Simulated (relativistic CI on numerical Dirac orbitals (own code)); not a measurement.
Slater and spin-orbit integrals, Mt51+

Method of calculation: Dirac-Coulomb-Breit CI, orbitals from a KLI potential per configuration, QED by a radiative potential, unscaled Slater integrals (own radial code, finite nucleus).

Slater integrals F^k, G^k are unscaled and averaged over j, outside the closed core [Ar] 3d10; ζ comes from projecting the Hamiltonian with its Breit term on Σ l·s of the shell.

- 4s²4p⁶4d¹⁰4f¹²: F^2(4f,4f) = 426230, F^4(4f,4f) = 278890, F^6(4f,4f) = 204300, ζ(4f) = 76148 cm⁻¹; <r>(4f) = 0.2482, <r^2>(4f) = 0.07022 (bohr units).
- 4s²4p⁶4d⁹4f¹³: ζ(4d) = 364460, F^2(4d,4f) = 377670, F^4(4d,4f) = 244940, G^1(4d,4f) = 384240, G^3(4d,4f) = 265210, G^5(4d,4f) = 194900, ζ(4f) = 75736 cm⁻¹; <r>(4d) = 0.2656, <r^2>(4d) = 0.08094, <r>(4f) = 0.2485, <r^2>(4f) = 0.07037 (bohr units).
- 4s²4p⁶4d¹⁰4f¹¹5s: F^2(4f,4f) = 428560, F^4(4f,4f) = 280510, F^6(4f,4f) = 205520, ζ(4f) = 77099, G^3(4f,5s) = 61976 cm⁻¹; <r>(4f) = 0.2471, <r^2>(4f) = 0.06955, <r>(5s) = 0.4301, <r^2>(5s) = 0.2069 (bohr units).

Averages of the first 10 configurations, taken without configuration mixing, which lowers the lowest level and can move excited configurations by several eV; other configurations of the list can lie among them:

```tsv
Configuration	Parity	States	Average energy above the lowest level (eV)
4s²4p⁶4d¹⁰4f¹²	even	91	32.8
4s²4p⁶4d⁹4f¹³	odd	140	559.3
4s²4p⁶4d¹⁰4f¹¹5s	odd	728	469.8
4s²4p⁶4d⁸4f¹⁴	even	45	1089.8
4s²4p⁶4d¹⁰4f¹⁰5s²	even	1001	923.8
4s²4p⁵4d¹⁰4f¹³	even	84	1208.1
4s²4p⁶4d¹⁰4f¹¹5p	even	2184	742.2
4s²4p⁶4d¹⁰4f¹⁰5s5p	odd	12012	1191.8
4s²4p⁶4d⁹4f¹²5s	even	1820	992.1
4s²4p⁴4d¹⁰4f¹⁴	even	15	2384.7
```

Run time: the calculation behind this took 3.5 s on one thread (processor not recorded).
